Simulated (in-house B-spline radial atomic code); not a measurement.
Orbital energies and mean radii along the 32-electron series, configuration [Ar] 3d10 4s2 4p2. The effective charge is n√(-2ε), a non-relativistic measure. Computed with an all-electron radial atomic-structure program (B-spline basis): non-relativistic Hartree-Fock, average of the configuration, point nuclei.

This level leaves out relativity, spin-orbit splitting included, which matters for heavy ions.

| ion | Z | energy of 4s (Eh) | mean radius of 4s (bohr) | energy of 2p (Eh) | mean radius of 2p (bohr) | energy of 4p (Eh) | mean radius of 4p (bohr) | energy of 3s (Eh) | mean radius of 3s (bohr) | effective charge of 4s |
| --- | --- | --- | --- | --- | --- | --- | --- | --- | --- | --- |
| Cf66+ | 98 | -171.6 | 0.29669 | -878.64 | 0.054153 | -166.97 | 0.29095 | -337.54 | 0.15535 | 74.103 |
| Es67+ | 99 | -176.3 | 0.29304 | -899.66 | 0.053574 | -171.61 | 0.28729 | -346.29 | 0.15358 | 75.112 |
| Fm68+ | 100 | -181.07 | 0.28948 | -920.93 | 0.053008 | -176.3 | 0.28371 | -355.16 | 0.15185 | 76.119 |
| Md69+ | 101 | -185.89 | 0.286 | -942.45 | 0.052453 | -181.06 | 0.28023 | -364.13 | 0.15016 | 77.127 |
| No70+ | 102 | -190.78 | 0.28261 | -964.22 | 0.05191 | -185.89 | 0.27683 | -373.22 | 0.14851 | 78.135 |
| Lr71+ | 103 | -195.73 | 0.27929 | -986.24 | 0.051378 | -190.77 | 0.27352 | -382.41 | 0.14689 | 79.142 |
| Rf72+ | 104 | -200.75 | 0.27606 | -1008.51 | 0.050857 | -195.72 | 0.27028 | -391.72 | 0.14531 | 80.149 |

(1) How does the screening of 4s change?

## Answers

(1) Z less the effective charge goes from 23.90 at Z = 98 to 23.85 at Z = 104.

Run times: 7 timed runs behind this took 0.04 to 0.07 s of wall time each (median 0.06 s), on one thread (processor not recorded).
